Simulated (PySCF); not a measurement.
Isomers of C7H11NSi2, one GFN2-xTB conformer each. Single-point energies are computed at PBE0/pcSseg-1 (PySCF, gas phase, no added dispersion term), electronic only.

```tsv
SMILES	GFN2-xTB relative energy (kJ/mol)
CC1=C[Si@H](CC#N)C=C[SiH2]1	0.0
N#C[C@@H]1CC[C@@H]1[SiH2]C#C[SiH3]	15.2
CCC1=C[SiH2]C=C[Si@@H]1C#N	25.9
```

Conformers: `[CH3:1][C:2]1=[CH:3][Si@H:4]([CH2:5][C:6]#[N:7])[CH:8]=[CH:9][SiH2:10]1` with C3–Si4–C5–C6 66°; `[N:1]#[C:2][C@@H:3]1[CH2:4][CH2:5][C@@H:6]1[SiH2:7][C:8]#[C:9][SiH3:10]` with C5–C6–Si7–C8 66°, C2–C3–C4–C5 -134°, C3–C4–C5–C6 14°, C4–C5–C6–Si7 104°, C2–C3–C6–C5 133°; `[CH3:1][CH2:2][C:3]1=[CH:4][SiH2:5][CH:6]=[CH:7][Si@@H:8]1[C:9]#[N:10]` with C1–C2–C3–C4 -102°, C3–C4–Si5–C6 7°, C4–Si5–C6–C7 -7°, C6–C7–Si8–C9 123°, C2–C3–Si8–C7 174°.

Question: What does PBE0/pcSseg-1 give for the same structures?

Answer: 
| SMILES | PBE0/pcSseg-1 E (Eh) | PBE0/pcSseg-1 (kJ/mol) | GFN2-xTB (kJ/mol) | point group |
| --- | --- | --- | --- | --- |
| CCC1=C[SiH2]C=C[Si@@H]1C#N | -906.37020 | 0.0 | 25.9 | C1 |
| CC1=C[Si@H](CC#N)C=C[SiH2]1 | -906.36981 | 1.0 | 0.0 | C1 |
| N#C[C@@H]1CC[C@@H]1[SiH2]C#C[SiH3] | -906.30392 | 174.0 | 15.2 | C1 |

GFN2-xTB puts CC1=C[Si@H](CC#N)C=C[SiH2]1 lowest instead; measured from each level's own lowest isomer, the values differ by up to 158.8 kJ/mol (N#C[C@@H]1CC[C@@H]1[SiH2]C#C[SiH3]: 15.2 against 174.0). As drawn, the lowest has a C=C bond outside aromatic rings, which the highest lacks; the highest has a four-membered ring and a C≡C bond, which the lowest lacks. Neighbours about 10 kJ/mol apart or less (CCC1=C[SiH2]C=C[Si@@H]1C#N and CC1=C[Si@H](CC#N)C=C[SiH2]1) can change places with a better method, another conformer or zero-point energy.

Question: Which frontier levels, dipoles and rotational constants go with these structures?

Answer: 
```csv
SMILES,"HOMO (eV, PBE0/pcSseg-1)",LUMO (eV),dipole (D),"A, B, C (MHz)"
CCC1=C[SiH2]C=C[Si@@H]1C#N,-8.04,-1.34,3.86,"1140, 838.2, 559.3"
CC1=C[Si@H](CC#N)C=C[SiH2]1,-7.86,-1.20,4.45,"1552, 637.4, 485.1"
N#C[C@@H]1CC[C@@H]1[SiH2]C#C[SiH3],-8.08,-0.64,4.26,"2404, 376.4, 338.1"
```

Cost: 3 timed runs behind this (PBE0/pcSseg-1 NMR shielding; inputs of 21 atoms) took 61 to 86 s of wall time each, on one thread of Arm Neoverse V1 or Arm Neoverse V2. The hosts were shared with other jobs.
